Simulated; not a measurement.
`BB[SiH2]C` + H–F → `BB[SiH2]F` + CH₄ at 700 K and 1 bar (ligand exchange at the Si–C bond).

Gas-phase electronic energies from the program, PBE0-D4/def2-TZVP geometries. CCSD(T)/CBS adds triple-zeta CCSD(T) − MP2 to the extrapolated MP2 energy (def2 sets, frozen cores). This one scheme is used for every species. One conformer a species, not always the lowest.

| species | CCSD(T)/CBS energy (Eh) | H − E (kJ/mol) | S (J/(mol·K)) |
| --- | --- | --- | --- |
| `BB[SiH2]C` | -381.47767 | 309.5 | 484.2 |
| H–F | -100.39570 | 45.2 | 198.5 |
| `BB[SiH2]F` | -441.46272 | 206.5 | 436.5 |
| CH₄ | -40.46206 | 145.9 | 224.0 |

H − E and S are ideal-gas, rigid-rotor, harmonic terms from PBE0-D4/def2-TZVP, for one conformer and one mirror image of each species. 1 Eh = 2625.50 kJ/mol, R = 8.31446 J/(mol·K).

Task: By hand: ΔE, ΔH, ΔS and ΔG.

Result: ΔE = (-441.46272) + (-40.46206) − (-381.47767) − (-100.39570) = -0.05141 Eh = -135.0 kJ/mol. Δ(H − E) = 206.5 + 145.9 − 309.5 − 45.2 = -2.3, so ΔH = -137.3 kJ/mol. ΔS = 436.5 + 224.0 − 484.2 − 198.5 = -22.2 J/(mol·K). ΔG = -137.3 − 700 × (-22.2)/1000 = -121.8 kJ/mol.

Task: By hand: the equilibrium constant, and the temperature at which ΔG would vanish if ΔH and ΔS stayed fixed.

Result: log₁₀ K = −ΔG/(RT ln 10) = 9.1. ΔG = 0 at ΔH/ΔS = 6185 K, far beyond where these terms or the molecules hold.

ΔH outweighs TΔS. A doubt of 5 kJ/mol in ΔE shifts log₁₀ K by 0.4 here. Other conformers and mirror images would add mixing entropy, several J/(mol·K) or more a flexible species. Modes under 60 cm⁻¹, often nearly free rotors, make the harmonic entropy too high. These are equilibria of isolated gas molecules and say nothing of rates. Largest T1 diagnostic: 0.014 (customary marks: 0.02 for closed shells, 0.045 for open ones).

Wall-clock times of runs on species here (2 to 12 atoms): PBE0-D4/def2-TZVP relaxation (4 runs), 0.76 s to 1.8 min each; PBE0-D4/def2-TZVP vibrational analysis (4 runs), 1.2 s to 3.5 min each. They ran on 2 threads of Arm Neoverse V1 (where recorded). Some hosts were shared with other jobs. The program was a development build.
